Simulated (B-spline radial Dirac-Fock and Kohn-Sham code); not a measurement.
**Dipole and non-dipole photoemission parameters of Sg 6d5/2**

System: the free seaborgium atom, [Rn] 5f14 6d4 7s2 (predicted ground configuration); threshold 5.48 eV (orbital energy of the model). Model: Dirac-Hartree-Slater photoionisation with a Latter tail; cross sections with all multipoles, angular parameters from the dipole term and its interference with E2. Program: a B-spline atomic structure program.

For linearly polarised light dσ/dΩ = σ/(4π) [1 + β P₂(cos θ) + (δ + γ cos²θ) sin θ cos φ], with θ from the polarisation vector and φ the angle between the beam and the projection of the electron momentum on the plane normal to the polarisation.

| hν (eV) | σ (kb) | β | γ | δ |
| --- | --- | --- | --- | --- |
| 67 | 607 | 1.558 | 0.114 | 0.010 |
| 89.8 | 224 | 1.854 | 0.049 | -0.001 |
| 97.5 | 167 | 1.920 | 0.007 | -0.002 |
| 99.2 | 157 | 1.932 | -0.001 | -0.002 |
| 126 | 66.3 | 1.987 | 0.036 | -0.002 |
| 139 | 46.4 | 1.911 | 0.165 | -0.009 |
| 140 | 45.2 | 1.902 | 0.176 | -0.010 |
| 300 | 8.02 | -0.468 | 0.037 | -0.002 |
| 369 | 7.38 | -0.327 | -0.068 | 0.046 |
| 400 | 7.19 | -0.210 | -0.050 | 0.057 |
| 446 | 6.91 | -0.037 | 0.003 | 0.064 |
| 568 | 6.13 | 0.339 | 0.157 | 0.059 |
| 708 | 5.25 | 0.629 | 0.261 | 0.043 |
| 776 | 4.85 | 0.732 | 0.284 | 0.036 |
| 800 | 4.72 | 0.764 | 0.289 | 0.034 |
| 805 | ? | ? | ? | ? |
| 902 | 4.19 | 0.881 | 0.296 | 0.024 |
| 1000 | 3.74 | 0.970 | 0.285 | 0.017 |
| 2050 | 1.34 | 1.353 | 0.020 | -0.001 |
| 2984.4 | 0.666 | 1.430 | -0.038 | 0.008 |
| 3320 | 0.538 | 1.441 | -0.026 | 0.012 |
| 4800 | 0.243 | 1.445 | 0.132 | 0.031 |
| 5410 | 0.184 | 1.437 | 0.222 | 0.038 |
| 8047.8 | 0.0684 | 1.379 | 0.645 | 0.073 |
| 9251.7 | 0.0472 | 1.348 | 0.830 | 0.089 |
| 9330 | 0.0461 | 1.347 | 0.841 | 0.090 |
| 9770 | 0.0407 | 1.336 | 0.906 | 0.096 |
| 12900 | 0.0186 | 1.260 | 1.327 | 0.139 |
| 15000 | 0.0119 | 1.213 | 1.572 | 0.167 |

Task: Give the values at 805 eV.

Result: σ = 4.69 kb, β = 0.770, γ = 0.290, δ = 0.033.

Values without a named source are computed, but for edge energies of neutral atoms, which are taken from tables.
